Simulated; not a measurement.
Fr49+, configuration [Kr] 4d2. Calculated with a radial shooting solver on a logarithmic mesh with Libxc functionals: Dirac Kohn-Sham, PBE, spin-unpolarised, spherical densities, finite nucleus; open shells fill j = l - 1/2 first; Fermi nuclear charge, rms radius 5.6951 fm.

Unscreened Slater integrals over Kohn-Sham orbitals (cm^-1). Large and small components are both included. Empty in this configuration: 4d5/2.

F0(4d3/2,4d3/2): 604590
F2(4d3/2,4d3/2): 305700
F0(4d3/2,4p3/2): 590880
F2(4d3/2,4p3/2): 298870
G1(4d3/2,4p3/2): 359530
G3(4d3/2,4p3/2): 232930
F0(4d3/2,4p1/2): 613850
G1(4d3/2,4p1/2): 392580
F0(4d3/2,4s1/2): 609150
G2(4d3/2,4s1/2): 299290
F0(4d3/2,4d5/2): 598290
F2(4d3/2,4d5/2): 302860
G2(4d3/2,4d5/2): 300520
G4(4d3/2,4d5/2): 205120
F0(4p3/2,4p3/2): 580440
F2(4p3/2,4p3/2): 300010
F0(4p3/2,4p1/2): 601140
G2(4p3/2,4p1/2): 297720
F0(4p3/2,4s1/2): 596940
G1(4p3/2,4s1/2): 394860
F0(4p3/2,4d5/2): 585210
F2(4p3/2,4d5/2): 297390
G1(4p3/2,4d5/2): 363530
G3(4p3/2,4d5/2): 234660
F0(4p1/2,4p1/2): 625660
F0(4p1/2,4s1/2): 620420
G1(4p1/2,4s1/2): 411150
F0(4p1/2,4d5/2): 607220
G3(4p1/2,4d5/2): 246010
F0(4s1/2,4s1/2): 615890
F0(4s1/2,4d5/2): 602790
G2(4s1/2,4d5/2): 297970
F0(4d5/2,4d5/2): 592280
F2(4d5/2,4d5/2): 300550
F4(4d5/2,4d5/2): 205040

Run time: the run behind this took 0.11 s of wall time on one thread (processor not recorded).
